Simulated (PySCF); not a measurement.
Level of theory: B3LYP-D3(BJ)/def2-TZVP (PySCF). All species are isolated molecules in the gas phase. One relaxed conformer stands for a flexible species; it need not be the lowest. B3LYP has the VWN-RPA correlation part, as in Gaussian. Excitations are Tamm–Dancoff values on a coarser integration grid. The basis has no diffuse functions, so Rydberg states are missing or too high.

Reference species (SMILES): `B1B[SiH2]1` (neutral, multiplicity 1).

| Quantity | Result |
|---|---|
| LUMO | -2.11 eV |
| HOMO | -6.75 eV |
| S1–T1 gap (TDA) | 1.53 eV |

Changed species: `[H]/B=[SiH]\B`.

What does the change do to the LUMO, HOMO and S1–T1 gap (TDA)?

the LUMO falls by 0.89 eV, to -3.00 eV; the HOMO rises by 0.66 eV, to -6.09 eV; the S1–T1 gap (TDA) drops by 1.11 eV, to 0.42 eV.
